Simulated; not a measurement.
Consider the formal exchange of groups at the Si–F bond: `[CH3][SnH2][SiH2]F` + `[Cl][InH2]` → `[CH3][SnH2][SiH2][InH][Cl]` + H–F.

Gas-phase electronic energies from the program, PBE0-D4/def2-TZVP geometries. CCSD(T)/CBS adds triple-zeta CCSD(T) − MP2 to the extrapolated MP2 energy (def2 sets, frozen cores). This one scheme is used for every species. DFT in def2-TZVPP. B3LYP here is the variant with VWN-RPA as its local correlation; programs differ in this. Elements past krypton have def2 core potentials. For In, Sn outer-core shells are correlated without core-valence functions, which leaves a few kJ/mol of doubt a bond. One conformer a species, not always the lowest.

`[CH3][SnH2][SiH2]F`:

Z-matrix (Å, degrees):
```
C
Sn 1 2.144
H 1 1.090 2 109.7
H 1 1.090 2 109.8 3 -120.0
H 1 1.090 2 109.9 3 120.0
Si 2 2.570 1 110.8 3 178.9
H 2 1.713 1 109.4 3 -60.9
H 2 1.711 1 109.5 3 57.1
F 6 1.610 2 108.9 1 -57.7
H 6 1.487 2 112.8 1 -177.0
H 6 1.488 2 111.7 1 60.5
```

`[Cl][InH2]`:

Cartesian coordinates in Å:
```
Cl -1.840 -0.281 0.934
In 0.230 0.035 -0.117
H 0.333 1.539 -0.912
H 1.278 -1.293 0.095
```

`[CH3][SnH2][SiH2][InH][Cl]`:

Cartesian coordinates in Å:
```
C -2.043 0.269 0.834
Sn -0.376 1.451 0.206
Si 1.771 0.040 0.287
In 1.610 -1.777 -1.493
Cl -0.587 -2.660 -1.443
H -2.093 -0.631 0.222
H -2.963 0.842 0.722
H -1.921 -0.012 1.880
H -0.201 2.832 1.204
H -0.602 1.990 -1.404
H 1.868 -0.661 1.600
H 3.006 0.854 0.111
H 2.530 -2.535 -2.726
```

H–F:

Z-matrix (Å, degrees):
```
F
H 1 0.920
```

CCSD(T)/CBS gives +55.7 kJ/mol.

Another level gave +65.9 kJ/mol. Which?
A. B3LYP-D4/def2-TZVPP
B. PBE0-D4/def2-TZVPP
C. B2PLYP/def2-TZVPP
D. PBE/def2-TZVPP

A. B3LYP-D4 65.9, PBE0-D4 50.1, B2PLYP 73.6, PBE 55.6 kJ/mol.

Largest T1 diagnostic among the species: 0.014.

The D4 term adds −14.4 kJ/mol with B3LYP and −8.5 kJ/mol with PBE0; it sums over pairs of atoms, weighted by their polarisabilities, and B3LYP, whose exchange is more repulsive, gets the larger term. In def2-TZVPP, CCSD(T) changes the Hartree–Fock value by −43.0 kJ/mol (the triples alone add −6.3 kJ/mol) and MP2 changes it by −48.3 kJ/mol.

CCSD(T)/CBS has its own doubt, a few kJ/mol and more with outer-core shells, so smaller differences from it don't rank the levels.

Wall times of runs on species here (2 to 13 atoms): PBE0-D4/def2-TZVPP single point (4 runs), 0.15 to 3.2 s each on 2 to 4 threads, plus one NVIDIA H100 GPU for one of the runs; B3LYP-D4/def2-TZVPP single point (4 runs), 0.25 to 5.5 s each on 2 to 4 threads, plus one NVIDIA H100 GPU for one of the runs; CCSD(T)/def2-TZVPP single point (4 runs), 0.25 s to 3.8 min each on 2 to 4 threads, plus one NVIDIA H100 GPU for one of the runs; PBE0-D4/def2-TZVP relaxation (4 runs), 0.76 s to 3.6 min each on 2 to 4 threads, plus one NVIDIA H100 GPU for one of the runs. They ran on various AMD EPYC and Arm Neoverse processors (where recorded). Some hosts and some GPUs were shared, and the program was a development build.
